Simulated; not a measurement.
## Nudged elastic band run: H$_{7}$PSn

Input file:

```yaml
crystal:
  periodic: [false, false, false]
  atoms:
    - { symbol: Sn, position_ang: [0.568866, -0.125343, -0.249356] }
    - { symbol: H, position_ang: [0.770405, -0.200693, 1.462041] }
    - { symbol: H, position_ang: [2.10622, 0.089384, -1.002423] }
    - { symbol: H, position_ang: [-0.45749, 1.201921, -0.64922] }
    - { symbol: H, position_ang: [-0.145708, -1.592498, -0.807493] }
    - { symbol: P, position_ang: [-3.626559, 0.149152, 1.838085] }
    - { symbol: H, position_ang: [-3.239283, -0.244162, 0.506365] }
    - { symbol: H, position_ang: [-3.386822, -1.172108, 2.360925] }
    - { symbol: H, position_ang: [-2.29013, 0.582248, 2.161278] }
basis:
  gaussian: { orbitals: def2-SVP }
hamiltonian:
  xc: pbe
neb:
  order_check: false
  images: 6
  f_tol: 0.05
  max_iterations: 60
  climbing: false
  final_atoms:
    - { symbol: Sn, position_ang: [-0.56204062, -0.23771951, -0.74109782] }
    - { symbol: H, position_ang: [-0.01269998, 0.61985629, 3.8519545] }
    - { symbol: H, position_ang: [0.96331652, -0.2355765, 0.07547141] }
    - { symbol: H, position_ang: [-0.63668837, 1.11386873, -1.81752162] }
    - { symbol: H, position_ang: [-0.71442975, -1.70119656, -1.65837931] }
    - { symbol: P, position_ang: [-2.40337906, 0.03068539, 1.00195108] }
    - { symbol: H, position_ang: [-3.43577856, -0.31480109, 0.05371608] }
    - { symbol: H, position_ang: [-2.26822218, -1.33653792, 1.44348341] }
    - { symbol: H, position_ang: [-0.63057901, 0.74932217, 3.41062427] }
  initial_path:
    images:
      - { positions_ang: [[0.568866, -0.125343, -0.249356], [0.770405, -0.200693, 1.462041], [2.10622, 0.089384, -1.002423], [-0.45749, 1.201921, -0.64922], [-0.145708, -1.592498, -0.807493], [-3.626559, 0.149152, 1.838085], [-3.239283, -0.244162, 0.506365], [-3.386822, -1.172108, 2.360925], [-2.29013, 0.582248, 2.161278]] }
      - { positions_ang: [[0.40449273, -0.09137349, -0.18166324], [0.55766115, -0.16450311, 1.63752271], [1.96864526, 0.05582039, -0.89261162], [-0.55502562, 1.27310839, -0.61596079], [-0.35270019, -1.53354947, -0.75492684], [-3.33642116, 0.1150679, 1.57000625], [-3.28856502, -0.40579546, 0.38488462], [-3.1765001, -0.9626845, 2.32623681], [-1.92208806, 0.40181035, 2.1467141]] }
      - { positions_ang: [[0.24011947, -0.05740397, -0.11397048], [0.34491729, -0.12831322, 1.81300442], [1.83107053, 0.02225678, -0.78280024], [-0.65256123, 1.34429578, -0.58270157], [-0.55969238, -1.47460094, -0.70236069], [-3.04628333, 0.0809838, 1.3019275], [-3.33784703, -0.56742892, 0.26340424], [-2.96617819, -0.753261, 2.29154862], [-1.55404612, 0.22137269, 2.1321502]] }
      - { positions_ang: [[0.0757462, -0.02343446, -0.04627772], [0.13217344, -0.09212333, 1.98848613], [1.69349579, -0.01130683, -0.67298887], [-0.75009685, 1.41548317, -0.54944236], [-0.76668457, -1.4156524, -0.64979453], [-2.75614549, 0.0468997, 1.03384875], [-3.38712905, -0.72906239, 0.14192386], [-2.75585629, -0.5438375, 2.25686044], [-1.18600418, 0.04093504, 2.1175863]] }
      - { positions_ang: [[-0.08581189, -0.03948824, -0.11652655], [0.0203013, 0.025098, 2.32990234], [1.53022387, -0.05772976, -0.51900395], [-0.77569662, 1.40290427, -0.71634259], [-0.84793053, -1.43118077, -0.77134972], [-2.5814055, 0.0299759, 0.91440104], [-3.41519984, -0.73915369, 0.07725973], [-2.59605632, -0.56732749, 2.12579735], [-0.94892547, 0.06480278, 2.29606434]] }
      - { positions_ang: [[-0.2445548, -0.10556533, -0.32471697], [0.00930088, 0.22335076, 2.83725306], [1.34125475, -0.11701201, -0.3208455], [-0.72936054, 1.30655909, -1.08340227], [-0.80343027, -1.52118603, -1.06702625], [-2.52206335, 0.03021239, 0.94358439], [-3.42205941, -0.59770282, 0.06941185], [-2.48677827, -0.82373097, 1.89835937], [-0.84280998, 0.29297591, 2.66758432]] }
      - { positions_ang: [[-0.40329771, -0.17164242, -0.5329074], [-0.00169955, 0.42160352, 3.34460378], [1.15228563, -0.17629426, -0.12268704], [-0.68302446, 1.21021391, -1.45046194], [-0.75893001, -1.6111913, -1.36270278], [-2.4627212, 0.03044889, 0.97276773], [-3.42891899, -0.45625195, 0.06156396], [-2.37750023, -1.08013444, 1.67092139], [-0.7366945, 0.52114904, 3.0391043]] }
      - { positions_ang: [[-0.56204062, -0.23771951, -0.74109782], [-0.01269998, 0.61985629, 3.8519545], [0.96331652, -0.2355765, 0.07547141], [-0.63668837, 1.11386873, -1.81752162], [-0.71442975, -1.70119656, -1.65837931], [-2.40337906, 0.03068539, 1.00195108], [-3.43577856, -0.31480109, 0.05371608], [-2.26822218, -1.33653792, 1.44348341], [-0.63057901, 0.74932217, 3.41062427]] }
```

Run as:

```bash
$ dft run input.yaml --threads 2 --pin off --max-ram 3072MiB --backend cpu --events-out ev --progress --plain --runs-dir out
```

Output, in part (warnings, iteration lines, the closing report on the highest movable image, with atoms numbered from 0):

```
NEB end point (image 0): max|allowed force component| = 6.453e-3 eV/Å (the criterion of neb.relax_end_points is 1.000e-2)
NEB end point (image 7): max|allowed force component| = 2.757e-2 eV/Å (the criterion of neb.relax_end_points is 1.000e-2)
NEB iter   1: max|band force component| = 7.174e0 eV/Å  barrier→ = 4.0336 eV  barrier← = 4.1667 eV  Δτ_max = 0.2000 Å  (220 SCF iters)
NEB iter   2: max|band force component| = 3.638e0 eV/Å  barrier→ = 3.1250 eV  barrier← = 3.2581 eV  Δτ_max = 0.2000 Å  (165 SCF iters)
NEB iter   3: max|band force component| = 1.749e0 eV/Å  barrier→ = 2.7724 eV  barrier← = 2.9055 eV  Δτ_max = 0.2000 Å  (151 SCF iters)
NEB iter   4: max|band force component| = 1.511e0 eV/Å  barrier→ = 2.7055 eV  barrier← = 2.8387 eV  Δτ_max = 0.2000 Å  (150 SCF iters)
NEB iter   5: max|band force component| = 7.832e-1 eV/Å  barrier→ = 2.8571 eV  barrier← = 2.9902 eV  Δτ_max = 0.2000 Å  (148 SCF iters)
NEB iter   6: max|band force component| = 7.515e-1 eV/Å  barrier→ = 2.7795 eV  barrier← = 2.9126 eV  Δτ_max = 0.2000 Å  (146 SCF iters)
NEB iter   7: max|band force component| = 3.407e-1 eV/Å  barrier→ = 2.7591 eV  barrier← = 2.8922 eV  Δτ_max = 0.1994 Å  (147 SCF iters)
NEB iter   8: max|band force component| = 7.491e-1 eV/Å  barrier→ = 2.7056 eV  barrier← = 2.8388 eV  Δτ_max = 0.1002 Å  (148 SCF iters)
NEB iter   9: max|band force component| = 8.883e-1 eV/Å  barrier→ = 2.5146 eV  barrier← = 2.6477 eV  Δτ_max = 0.1001 Å  (151 SCF iters)
NEB iter  10: max|band force component| = 6.642e-1 eV/Å  barrier→ = 2.3683 eV  barrier← = 2.5014 eV  Δτ_max = 0.0500 Å  (154 SCF iters)
NEB iter  11: max|band force component| = 5.054e-1 eV/Å  barrier→ = 2.2023 eV  barrier← = 2.3354 eV  Δτ_max = 0.0500 Å  (148 SCF iters)
NEB iter  12: max|band force component| = 3.699e-1 eV/Å  barrier→ = 2.0595 eV  barrier← = 2.1927 eV  Δτ_max = 0.0501 Å  (148 SCF iters)
NEB iter  13: max|band force component| = 3.678e-1 eV/Å  barrier→ = 1.9207 eV  barrier← = 2.0538 eV  Δτ_max = 0.0992 Å  (142 SCF iters)
NEB iter  14: max|band force component| = 4.284e-1 eV/Å  barrier→ = 1.7095 eV  barrier← = 1.8427 eV  Δτ_max = 0.1005 Å  (147 SCF iters)
NEB iter  15: max|band force component| = 3.729e-1 eV/Å  barrier→ = 1.5750 eV  barrier← = 1.7082 eV  Δτ_max = 0.0997 Å  (148 SCF iters)
NEB iter  16: max|band force component| = 3.870e-1 eV/Å  barrier→ = 1.5361 eV  barrier← = 1.6693 eV  Δτ_max = 0.0501 Å  (146 SCF iters)
NEB iter  17: max|band force component| = 3.761e-1 eV/Å  barrier→ = 1.4921 eV  barrier← = 1.6253 eV  Δτ_max = 0.0499 Å  (142 SCF iters)
NEB iter  18: max|band force component| = 3.382e-1 eV/Å  barrier→ = 1.4883 eV  barrier← = 1.6214 eV  Δτ_max = 0.0499 Å  (140 SCF iters)
NEB iter  19: max|band force component| = 2.517e-1 eV/Å  barrier→ = 1.4639 eV  barrier← = 1.5970 eV  Δτ_max = 0.0499 Å  (140 SCF iters)
NEB iter  20: max|band force component| = 1.818e-1 eV/Å  barrier→ = 1.4536 eV  barrier← = 1.5867 eV  Δτ_max = 0.0501 Å  (139 SCF iters)
NEB iter  21: max|band force component| = 1.659e-1 eV/Å  barrier→ = 1.4393 eV  barrier← = 1.5724 eV  Δτ_max = 0.0498 Å  (142 SCF iters)
NEB iter  22: max|band force component| = 1.622e-1 eV/Å  barrier→ = 1.4165 eV  barrier← = 1.5497 eV  Δτ_max = 0.0501 Å  (142 SCF iters)
NEB iter  23: max|band force component| = 1.750e-1 eV/Å  barrier→ = 1.3887 eV  barrier← = 1.5218 eV  Δτ_max = 0.0500 Å  (147 SCF iters)
NEB iter  24: max|band force component| = 2.057e-1 eV/Å  barrier→ = 1.3598 eV  barrier← = 1.4930 eV  Δτ_max = 0.0499 Å  (147 SCF iters)
NEB iter  25: max|band force component| = 2.320e-1 eV/Å  barrier→ = 1.3137 eV  barrier← = 1.4468 eV  Δτ_max = 0.0499 Å  (147 SCF iters)
NEB iter  26: max|band force component| = 2.396e-1 eV/Å  barrier→ = 1.2697 eV  barrier← = 1.4029 eV  Δτ_max = 0.0498 Å  (145 SCF iters)
NEB iter  27: max|band force component| = 2.348e-1 eV/Å  barrier→ = 1.2166 eV  barrier← = 1.3497 eV  Δτ_max = 0.0498 Å  (145 SCF iters)
NEB iter  28: max|band force component| = 2.177e-1 eV/Å  barrier→ = 1.1664 eV  barrier← = 1.2995 eV  Δτ_max = 0.1005 Å  (145 SCF iters)
NEB iter  29: max|band force component| = 1.693e-1 eV/Å  barrier→ = 1.0490 eV  barrier← = 1.1821 eV  Δτ_max = 0.0991 Å  (147 SCF iters)
NEB iter  30: max|band force component| = 1.651e-1 eV/Å  barrier→ = 0.9438 eV  barrier← = 1.0770 eV  Δτ_max = 0.0991 Å  (148 SCF iters)
NEB iter  31: max|band force component| = 1.187e-1 eV/Å  barrier→ = 0.8070 eV  barrier← = 0.9401 eV  Δτ_max = 0.1010 Å  (145 SCF iters)
NEB iter  32: max|band force component| = 2.189e-1 eV/Å  barrier→ = 0.6927 eV  barrier← = 0.8258 eV  Δτ_max = 0.0501 Å  (148 SCF iters)
NEB iter  33: max|band force component| = 2.013e-1 eV/Å  barrier→ = 0.6352 eV  barrier← = 0.7683 eV  Δτ_max = 0.0501 Å  (146 SCF iters)
NEB iter  34: max|band force component| = 1.957e-1 eV/Å  barrier→ = 0.5907 eV  barrier← = 0.7238 eV  Δτ_max = 0.0500 Å  (146 SCF iters)
NEB iter  35: max|band force component| = 1.535e-1 eV/Å  barrier→ = 0.5543 eV  barrier← = 0.6875 eV  Δτ_max = 0.0500 Å  (149 SCF iters)
NEB iter  36: max|band force component| = 1.137e-1 eV/Å  barrier→ = 0.5308 eV  barrier← = 0.6639 eV  Δτ_max = 0.0361 Å  (148 SCF iters)
NEB iter  37: max|band force component| = 5.898e-2 eV/Å  barrier→ = 0.5232 eV  barrier← = 0.6564 eV  Δτ_max = 0.0338 Å  (148 SCF iters)
NEB iter  38: max|band force component| = 2.811e-2 eV/Å  barrier→ = 0.5106 eV  barrier← = 0.6437 eV  Δτ_max = 0.0000 Å  (281 SCF iters)
Total energy: -15224.20317744 eV, -559.4791474353 hartree
Atom 0 at    -0.470981     0.033111    -0.357480 Å, force    -0.414276    -0.035433    -0.070242 eV/Å
Atom 1 at     0.015868     0.169328     2.231306 Å, force    -0.040325     0.043303     0.491998 eV/Å
Atom 2 at     1.033832    -0.813841    -0.048946 Å, force    -0.349865    -0.011015     0.298898 eV/Å
Atom 3 at    -0.008662     1.699326    -0.515164 Å, force    -0.175961    -0.045600     0.076211 eV/Å
Atom 4 at    -1.056223    -0.600821    -1.843160 Å, force     0.003295    -0.003433    -0.383814 eV/Å
Atom 5 at    -2.876424    -0.240925     0.732563 Å, force    -0.030644    -0.105777    -0.326705 eV/Å
Atom 6 at    -2.709399    -1.656001     0.948802 Å, force     0.009709    -0.041873    -0.101743 eV/Å
Atom 7 at    -2.873797     0.001868     2.165460 Å, force     0.459803     0.127391    -0.200808 eV/Å
Atom 8 at    -0.754716     0.095855     2.306821 Å, force     0.538263     0.072436     0.216204 eV/Å
Dipole moment:     0.166762    -0.041356     0.191164 e Å
```

It converged. The profile has 2 maxima (images 3, 5) with wells between them (image 4): this band takes more than one step, which may be the mechanism or a detour left from its start path. No image climbed, so the highest image needn't sit at the top of the path. A band with more images between the same ends climbed to 2.44 eV, so this one has probably stepped over the top. The orbitals stay closed-shell, which can raise the energy where a bond breaks towards radicals; this wasn't checked here.

Final band (atoms are numbered from 1 in the order of the input):

```
image  path coordinate (Å)  energy (kcal/mol)  Sn1–H2 (Å)  P6–H9 (Å)  Sn1–P6 (Å)
    0                 0.00                0.0        1.72       1.44        4.69
    1                 1.93                0.3        1.73       1.44        4.55
    2                 3.86               10.4        1.75       1.45        3.36
    3                 5.79               11.8        2.64       2.66        2.66
    4                 7.72               -2.8        3.98       3.86        2.55
    5                 9.65               -2.4        4.23       4.49        2.55
    6                11.58               -2.7        4.36       3.84        2.55
    7                13.51               -3.1        4.70       3.08        2.55
```

Time of the run: 4.3 min on 2 threads of Arm Neoverse V1, on a shared host, peak memory 0.12 GiB.
